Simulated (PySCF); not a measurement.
Al2Br4F2, singlet, geometry from GFN2-xTB (such geometries of metal compounds can be far from the true shape); DF-B3LYP/3-21G in PySCF.

The PySCF input:
```python
from pyscf import gto, scf, dft

mol = gto.Mole()
mol.atom = '''
    Al    1.44833137   -0.00456803    0.00615015
    Al   -1.44833137    0.00456803   -0.00615015
    F     0.00360269    1.15540306    0.00976137
    Br    2.33693806   -0.02457620    2.04644962
    Br    2.35434180    0.00977992   -2.02652870
    F    -0.00360269   -1.15540306   -0.00976137
    Br   -2.35434180   -0.00977992    2.02652870
    Br   -2.33693806    0.02457620   -2.04644962
'''
mol.basis = '3-21g'
mol.verbose = 4
mol.build()

mf = dft.RKS(mol)
mf.xc = 'b3lyp'
mf.diis = False
mf.max_cycle = 100
mf = mf.density_fit(auxbasis='def2-universal-jkfit')
mf.kernel()
```

The log (banner, timings and long lists left out):

```
PySCF version 2.14.0

[INPUT] verbose = 4
[INPUT] num. atoms = 8
[INPUT] num. electrons = 184
[INPUT] charge = 0
[INPUT] spin (= nelec alpha-beta = 2S) = 0
[INPUT] symmetry False subgroup None
[INPUT] Mole.unit = angstrom
[INPUT] Symbol           X                Y                Z      unit          X                Y                Z       unit  Magmom
[...]
nuclear repulsion = 2045.19164511559
number of shells = 64
number of NR pGTOs = 300
number of NR cGTOs = 132
basis = 3-21g
ecp = {}

******** <class 'pyscf.df.df_jk.DFRKS'> ********
method = DFRKS
initial guess = minao
damping factor = 0
level_shift factor = 0
DIIS disabled
SCF conv_tol = 1e-09
SCF conv_tol_grad = None
SCF max_cycles = 100
direct_scf = False
XC library pyscf.dft.libxc version 7.1.2
    S. Lehtola, C. Steigemann, M. J. T. Oliveira, and M. A. L. Marques,  SoftwareX 7, 1–5 (2018)
XC functionals = b3lyp
    P. J. Stephens, F. J. Devlin, C. F. Chabalowski, and M. J. Frisch,  J. Phys. Chem. 98, 11623 (1994)
radial grids:
    Treutler-Ahlrichs [JCP 102, 346 (1995); DOI:10.1063/1.469408] (M4) radial grids

becke partition: Becke, JCP 88, 2547 (1988); DOI:10.1063/1.454033
pruning grids: <function nwchem_prune>
grids dens level: 3
symmetrized grids: False
atomic radii adjust function: <function treutler_atomic_radii_adjust>
small_rho_cutoff = 0
Set gradient conv threshold to 3.16228e-05
Initial guess from minao.
tot grids = 148584
******** <class 'pyscf.df.df.DF'> ********
auxbasis = def2-universal-jkfit
init E= -10918.1722353041
[...]
cycle= 1 E= -10928.3109547932  delta_E= -10.1  |g|=  0.8  |ddm|= 2.86
[...]
cycle= 2 E= -10928.2675114441  delta_E= 0.0434  |g|= 0.966  |ddm|= 2.04
[...]
cycle= 3 E= -10928.238597122  delta_E= 0.0289  |g|= 1.11  |ddm|= 2.07
[...]
cycle= 4 E= -10928.1333504551  delta_E= 0.105  |g|= 1.38  |ddm|= 2.25
[...]
cycle= 5 E= -10928.0466222576  delta_E= 0.0867  |g|= 1.67  |ddm|= 2.43
[...]
cycle= 6 E= -10927.6794851914  delta_E= 0.367  |g|= 2.24  |ddm|= 2.96
[...]
cycle= 7 E= -10927.4549036484  delta_E= 0.225  |g|= 2.77  |ddm|= 3.32
[...]
cycle= 8 E= -10922.5706683285  delta_E= 4.88  |g|= 4.96  |ddm|= 7.41
[...]
cycle= 9 E= -10917.0616088206  delta_E= 5.51  |g|= 7.58  |ddm|=  8.7
[...]
cycle= 10 E= -10874.5112127513  delta_E= 42.6  |g|= 6.65  |ddm|= 36.1
[...]
cycle= 11 E= -10799.4762904105  delta_E=   75  |g|= 11.3  |ddm|= 40.4
[...]
cycle= 12 E= -10731.1268493082  delta_E= 68.3  |g|=  8.5  |ddm|= 55.6

WARN: HOMO -1.14781777960311 == LUMO -1.14760720003279

cycle= 13 E= -10679.9229519967  delta_E= 51.2  |g|= 12.4  |ddm|=   97
[...]
cycle= 14 E= -10727.5005189179  delta_E= -47.6  |g|= 9.44  |ddm|= 95.2

WARN: HOMO -1.05212300831475 == LUMO -1.05139667582869

cycle= 15 E= -10660.2397851343  delta_E= 67.3  |g|= 15.6  |ddm|= 96.2
[...]
cycle= 16 E= -10727.2078527642  delta_E=  -67  |g|= 9.54  |ddm|=   96

WARN: HOMO -1.04984962223929 == LUMO -1.04920379567063

cycle= 17 E= -10602.4843438856  delta_E=  125  |g|= 23.8  |ddm|= 96.5
[...]
cycle= 18 E= -10730.818599544  delta_E= -128  |g|= 9.72  |ddm|=  104
[...]
cycle= 19 E= -10557.0324462365  delta_E=  174  |g|=   17  |ddm|=  105
[...]
cycle= 20 E= -10731.04857264  delta_E= -174  |g|= 9.89  |ddm|=  104
[...]
cycle= 21 E= -10556.8441376125  delta_E=  174  |g|=   17  |ddm|=  104
[...]
cycle= 22 E= -10731.0725162444  delta_E= -174  |g|=  9.9  |ddm|=  104
[...]
cycle= 23 E= -10556.835223341  delta_E=  174  |g|=   17  |ddm|=  104
[...]
cycle= 24 E= -10731.0738431315  delta_E= -174  |g|=  9.9  |ddm|=  104
[...]
cycle= 25 E= -10556.8347365247  delta_E=  174  |g|=   17  |ddm|=  104
[...]
cycle= 26 E= -10731.0739155863  delta_E= -174  |g|=  9.9  |ddm|=  104
[...]
cycle= 27 E= -10556.8347098569  delta_E=  174  |g|=   17  |ddm|=  104
[...]
cycle= 28 E= -10731.0739195388  delta_E= -174  |g|=  9.9  |ddm|=  104
[...]
cycle= 29 E= -10556.8347083994  delta_E=  174  |g|=   17  |ddm|=  104
[...]
cycle= 30 E= -10731.0739197544  delta_E= -174  |g|=  9.9  |ddm|=  104
[...]
cycle= 31 E= -10556.8347083199  delta_E=  174  |g|=   17  |ddm|=  104
[...]
cycle= 32 E= -10731.0739197661  delta_E= -174  |g|=  9.9  |ddm|=  104
[...]
cycle= 33 E= -10556.8347083155  delta_E=  174  |g|=   17  |ddm|=  104
[...]
cycle= 34 E= -10731.0739197668  delta_E= -174  |g|=  9.9  |ddm|=  104
[...]
cycle= 35 E= -10556.8347083153  delta_E=  174  |g|=   17  |ddm|=  104
[...]
cycle= 36 E= -10731.0739197668  delta_E= -174  |g|=  9.9  |ddm|=  104
[...]
cycle= 37 E= -10556.8347083153  delta_E=  174  |g|=   17  |ddm|=  104
[...]
cycle= 38 E= -10731.0739197668  delta_E= -174  |g|=  9.9  |ddm|=  104
[...]
cycle= 39 E= -10556.8347083153  delta_E=  174  |g|=   17  |ddm|=  104
[...]
cycle= 40 E= -10731.0739197668  delta_E= -174  |g|=  9.9  |ddm|=  104
[...]
cycle= 41 E= -10556.8347083153  delta_E=  174  |g|=   17  |ddm|=  104
[...]
cycle= 42 E= -10731.0739197668  delta_E= -174  |g|=  9.9  |ddm|=  104
[...]
cycle= 43 E= -10556.8347083153  delta_E=  174  |g|=   17  |ddm|=  104
[...]
cycle= 44 E= -10731.0739197668  delta_E= -174  |g|=  9.9  |ddm|=  104
[...]
cycle= 45 E= -10556.8347083153  delta_E=  174  |g|=   17  |ddm|=  104
[...]
cycle= 46 E= -10731.0739197668  delta_E= -174  |g|=  9.9  |ddm|=  104
[...]
cycle= 47 E= -10556.8347083153  delta_E=  174  |g|=   17  |ddm|=  104
[...]
cycle= 48 E= -10731.0739197668  delta_E= -174  |g|=  9.9  |ddm|=  104
[...]
cycle= 49 E= -10556.8347083153  delta_E=  174  |g|=   17  |ddm|=  104
[...]
cycle= 50 E= -10731.0739197668  delta_E= -174  |g|=  9.9  |ddm|=  104
[...]
cycle= 51 E= -10556.8347083153  delta_E=  174  |g|=   17  |ddm|=  104
[...]
cycle= 52 E= -10731.0739197668  delta_E= -174  |g|=  9.9  |ddm|=  104
[...]
cycle= 53 E= -10556.8347083153  delta_E=  174  |g|=   17  |ddm|=  104
[...]
cycle= 54 E= -10731.0739197668  delta_E= -174  |g|=  9.9  |ddm|=  104
[...]
cycle= 55 E= -10556.8347083153  delta_E=  174  |g|=   17  |ddm|=  104
[...]
cycle= 56 E= -10731.0739197668  delta_E= -174  |g|=  9.9  |ddm|=  104
[...]
cycle= 57 E= -10556.8347083153  delta_E=  174  |g|=   17  |ddm|=  104
[...]
cycle= 58 E= -10731.0739197668  delta_E= -174  |g|=  9.9  |ddm|=  104
[...]
cycle= 59 E= -10556.8347083153  delta_E=  174  |g|=   17  |ddm|=  104
[...]
cycle= 60 E= -10731.0739197668  delta_E= -174  |g|=  9.9  |ddm|=  104
[...]
cycle= 61 E= -10556.8347083153  delta_E=  174  |g|=   17  |ddm|=  104
[...]
cycle= 62 E= -10731.0739197668  delta_E= -174  |g|=  9.9  |ddm|=  104
[...]
cycle= 63 E= -10556.8347083153  delta_E=  174  |g|=   17  |ddm|=  104
[...]
cycle= 64 E= -10731.0739197668  delta_E= -174  |g|=  9.9  |ddm|=  104
[...]
cycle= 65 E= -10556.8347083153  delta_E=  174  |g|=   17  |ddm|=  104
[...]
cycle= 66 E= -10731.0739197668  delta_E= -174  |g|=  9.9  |ddm|=  104
[...]
cycle= 67 E= -10556.8347083153  delta_E=  174  |g|=   17  |ddm|=  104
[...]
cycle= 68 E= -10731.0739197668  delta_E= -174  |g|=  9.9  |ddm|=  104
[...]
cycle= 69 E= -10556.8347083153  delta_E=  174  |g|=   17  |ddm|=  104
[...]
cycle= 70 E= -10731.0739197668  delta_E= -174  |g|=  9.9  |ddm|=  104
[...]
cycle= 71 E= -10556.8347083153  delta_E=  174  |g|=   17  |ddm|=  104
[...]
cycle= 72 E= -10731.0739197668  delta_E= -174  |g|=  9.9  |ddm|=  104
[...]
cycle= 73 E= -10556.8347083153  delta_E=  174  |g|=   17  |ddm|=  104
[...]
cycle= 74 E= -10731.0739197668  delta_E= -174  |g|=  9.9  |ddm|=  104
[...]
cycle= 75 E= -10556.8347083153  delta_E=  174  |g|=   17  |ddm|=  104
[...]
cycle= 76 E= -10731.0739197668  delta_E= -174  |g|=  9.9  |ddm|=  104
[...]
cycle= 77 E= -10556.8347083153  delta_E=  174  |g|=   17  |ddm|=  104
[...]
cycle= 78 E= -10731.0739197668  delta_E= -174  |g|=  9.9  |ddm|=  104
[...]
cycle= 79 E= -10556.8347083153  delta_E=  174  |g|=   17  |ddm|=  104
[...]
cycle= 80 E= -10731.0739197668  delta_E= -174  |g|=  9.9  |ddm|=  104
[...]
cycle= 81 E= -10556.8347083153  delta_E=  174  |g|=   17  |ddm|=  104
[...]
cycle= 82 E= -10731.0739197668  delta_E= -174  |g|=  9.9  |ddm|=  104
[...]
cycle= 83 E= -10556.8347083153  delta_E=  174  |g|=   17  |ddm|=  104
[...]
cycle= 84 E= -10731.0739197668  delta_E= -174  |g|=  9.9  |ddm|=  104
[...]
cycle= 85 E= -10556.8347083153  delta_E=  174  |g|=   17  |ddm|=  104
[...]
cycle= 86 E= -10731.0739197668  delta_E= -174  |g|=  9.9  |ddm|=  104
[...]
cycle= 87 E= -10556.8347083153  delta_E=  174  |g|=   17  |ddm|=  104
[...]
cycle= 88 E= -10731.0739197668  delta_E= -174  |g|=  9.9  |ddm|=  104
[...]
cycle= 89 E= -10556.8347083153  delta_E=  174  |g|=   17  |ddm|=  104
[...]
cycle= 90 E= -10731.0739197668  delta_E= -174  |g|=  9.9  |ddm|=  104
[...]
cycle= 91 E= -10556.8347083153  delta_E=  174  |g|=   17  |ddm|=  104
[...]
cycle= 92 E= -10731.0739197668  delta_E= -174  |g|=  9.9  |ddm|=  104
[...]
cycle= 93 E= -10556.8347083153  delta_E=  174  |g|=   17  |ddm|=  104
[...]
cycle= 94 E= -10731.0739197668  delta_E= -174  |g|=  9.9  |ddm|=  104
[...]
cycle= 95 E= -10556.8347083153  delta_E=  174  |g|=   17  |ddm|=  104
[...]
cycle= 96 E= -10731.0739197668  delta_E= -174  |g|=  9.9  |ddm|=  104
[...]
cycle= 97 E= -10556.8347083153  delta_E=  174  |g|=   17  |ddm|=  104
[...]
cycle= 98 E= -10731.0739197668  delta_E= -174  |g|=  9.9  |ddm|=  104
[...]
cycle= 99 E= -10556.8347083153  delta_E=  174  |g|=   17  |ddm|=  104
[...]
cycle= 100 E= -10731.0739197668  delta_E= -174  |g|=  9.9  |ddm|=  104
SCF not converged.
SCF energy = -10731.0739197668
```

Convergence was not reached.
